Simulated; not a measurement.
All-electron atom: Mo2+ in [Kr] 4d3 5s1 (not the ground configuration). All-electron calculation, Dirac Kohn-Sham, RPBE, spin-unpolarised, spherical densities, finite nucleus; open shells fill j = l - 1/2 first; Fermi nuclear charge, rms radius 4.4091 fm. Program: a radial shooting solver on a logarithmic mesh with Libxc functionals.

Unscreened Slater integrals over Kohn-Sham orbitals (cm^-1). Large and small components are both included. Empty in this configuration: 4d5/2.

| integral | value |
|---|---|
| F0(5s1/2,5s1/2) | 68781 |
| F0(5s1/2,4d3/2) | 81763 |
| G2(5s1/2,4d3/2) | 16548 |
| F0(5s1/2,4p3/2) | 85587 |
| G1(5s1/2,4p3/2) | 6644.2 |
| F0(5s1/2,4p1/2) | 85832 |
| G1(5s1/2,4p1/2) | 6373.0 |
| F0(5s1/2,4d5/2) | 81633 |
| G2(5s1/2,4d5/2) | 16859 |
| F0(4d3/2,4d3/2) | 120740 |
| F2(4d3/2,4d3/2) | 60622 |
| F0(4d3/2,4p3/2) | 136750 |
| F2(4d3/2,4p3/2) | 66976 |
| G1(4d3/2,4p3/2) | 83407 |
| G3(4d3/2,4p3/2) | 50895 |
| F0(4d3/2,4p1/2) | 137840 |
| G1(4d3/2,4p1/2) | 82564 |
| F0(4d3/2,4d5/2) | 120240 |
| F2(4d3/2,4d5/2) | 60368 |
| G2(4d3/2,4d5/2) | 60350 |
| G4(4d3/2,4d5/2) | 39424 |
| F0(4p3/2,4p3/2) | 161200 |
| F2(4p3/2,4p3/2) | 84935 |
| F0(4p3/2,4p1/2) | 163070 |
| G2(4p3/2,4p1/2) | 85755 |
| F0(4p3/2,4d5/2) | 136010 |
| F2(4p3/2,4d5/2) | 66408 |
| G1(4p3/2,4d5/2) | 82482 |
| G3(4p3/2,4d5/2) | 50320 |
| F0(4p1/2,4p1/2) | 165010 |
| F0(4p1/2,4d5/2) | 137090 |
| G3(4p1/2,4d5/2) | 49727 |
| F0(4d5/2,4d5/2) | 119750 |
| F2(4d5/2,4d5/2) | 60124 |
| F4(4d5/2,4d5/2) | 39273 |

The calculation behind this needed 0.15 s (wall time) on one thread (processor not recorded).
